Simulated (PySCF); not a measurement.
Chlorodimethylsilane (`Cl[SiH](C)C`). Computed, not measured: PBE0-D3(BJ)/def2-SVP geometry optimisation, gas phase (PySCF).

```
atom  x, y, z in Å
C1    -1.4144   -0.7010    0.1559
Si2   -0.1395    0.5719   -0.3359
C3     1.6020    0.0156    0.0429
Cl4   -0.5072    2.3131    0.7497
H5    -1.2497   -1.6420   -0.3933
H6    -2.4312   -0.3445   -0.0664
H7    -1.3535   -0.9163    1.2337
H8    -0.2834    0.9295   -1.7779
H9     1.7268   -0.1367    1.1261
H10    2.3365    0.7651   -0.2870
H11    1.8225   -0.9349   -0.4688
```

(1) What is the longest distance between nuclei?

(2) Work out the bond lengths C1–H5, C1–H7, C3–H9, C3–H11 in Å.

(3) How far apart are these pairs, which share no bond: Cl4···H5, H5···H7, H5···H9, H6···H7, H6···H11, H7···H8, H10···H11?

(4) What is the repulsion energy of the bare nuclei, Σ ZA·ZB/RAB?

(5) Where is the centre of mass (commonest isotopes), and what is the radius of gyration?

(6) What are the angles H5–C1–H7, C1–Si2–Cl4, H9–C3–H11, Si2–C3–H11, Si2–C3–H9?

(7) Write the matrix of distances between heavy atoms (Å, lower triangle).

Answers

(1) H6···H10, 4.90 Å; the next longest distance is 4.33 Å.

(2) For C1–H5 the difference vector is (0.1647, -0.9410, -0.5492) Å, of length 1.1019 Å. C1–H5 1.102; C1–H7 1.101; C3–H9 1.101; C3–H11 1.102 Å.

(3) Cl4···H5 4.183 Å (3 bonds apart); H5···H7 1.785 Å (2 bonds apart); H5···H9 3.665 Å (4 bonds apart); H6···H7 1.783 Å (2 bonds apart); H6···H11 4.313 Å (4 bonds apart); H7···H8 3.691 Å (3 bonds apart); H10···H11 1.785 Å (2 bonds apart).

(4) 217.84 Eh over 55 pairs, with full nuclear charges and distances in bohr; the largest single term is 60.42 Eh (Si2 with Cl4).

(5) Mass 94.001 u; centre at (-0.200, 0.919, 0.198) Å; Rg = √(Σ m r²/M) = 1.587 Å. As Ia + Ib + Ic = 2 Σ m r², the three principal moments sum to 473.3 u·Å².

(6) From the scalar product of the two bond vectors; for H5–C1–H7 it is -0.3793 Å² over 1.1019 × 1.1008 Å², cos θ = -0.3127. H5–C1–H7 108.2°; C1–Si2–Cl4 108.2°; H9–C3–H11 108.4°; Si2–C3–H11 110.5°; Si2–C3–H9 110.3°.

(7) 
```
C1    0.000
Si2   1.867  0.000
C3    3.102  1.867  0.000
Cl4   3.203  2.085  3.198  0.000
```

No PBE0-D3(BJ)/def2-SVP frequencies stand behind this structure, so it isn't proved a minimum.

The run took 14 s wall on one thread of an Intel Xeon Platinum 8375C at 2.90 GHz, shared host with 64 logical CPUs at a one-minute load of 15, and the process peaked at 0.40 GiB of memory. These figures are those of the optimisation.
